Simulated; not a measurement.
`[AlH2][CH]1N[SiH2]1` + `[CH2]1[NH][AlH]1` → `[AlH2][N]1[CH2][AlH]1` + `C1N[SiH2]1` at 700 K and 1 bar (ligand exchange at the Al–C bond).

Gas-phase electronic energies from the program, PBE0-D4/def2-TZVP geometries. CBS: MP2 limit from def2 TZ/QZ plus the TZ coupled-cluster correction, frozen cores.

```
                species  CCSD(T)/CBS energy (Eh)  H − E (kJ/mol)  S (J/(mol·K))
  `[AlH2][CH]1N[SiH2]1`               -627.40035           238.4          444.6
     `[CH2]1[NH][AlH]1`               -337.12157           175.3          344.6
`[AlH2][N]1[CH2][AlH]1`               -579.76217           207.4          436.4
           `C1N[SiH2]1`               -384.79623           206.6          348.7
```

H − E and S are ideal-gas, rigid-rotor, harmonic terms from PBE0-D4/def2-TZVP, for one conformer and one mirror image of each species. 1 Eh = 2625.50 kJ/mol, R = 8.31446 J/(mol·K).

Question: By hand: ΔE, ΔH, ΔS and ΔG.

Answer: ΔE = (-579.76217) + (-384.79623) − (-627.40035) − (-337.12157) = -0.03648 Eh = -95.8 kJ/mol. Δ(H − E) = 207.4 + 206.6 − 238.4 − 175.3 = 0.3, so ΔH = -95.5 kJ/mol. ΔS = 436.4 + 348.7 − 444.6 − 344.6 = -4.1 J/(mol·K). ΔG = -95.5 − 700 × (-4.1)/1000 = -92.6 kJ/mol.

Question: By hand: the equilibrium constant, and the temperature at which ΔG would vanish if ΔH and ΔS stayed fixed.

Answer: log₁₀ K = −ΔG/(RT ln 10) = 6.9. ΔG = 0 at ΔH/ΔS = 23293 K, far beyond where these terms or the molecules hold.

The number of gas molecules stays the same, so ΔS is small and ΔH decides. A doubt of 5 kJ/mol in ΔE shifts log₁₀ K by 0.4 here. Other conformers and mirror images would add mixing entropy, several J/(mol·K) or more a flexible species. These are equilibria of isolated gas molecules and say nothing of rates. Largest T1 diagnostic: 0.015 (customary marks: 0.02 for closed shells, 0.045 for open ones).

Wall-clock times of runs on species here (7 to 10 atoms): PBE0-D4/def2-TZVP relaxation (4 runs), 12 to 48 s each; PBE0-D4/def2-TZVP vibrational analysis (4 runs), 42 s to 2.9 min each. They ran on 2 threads of Arm Neoverse V1 or Arm Neoverse V2. The hosts were shared, so the times are rough. The program was a development build.
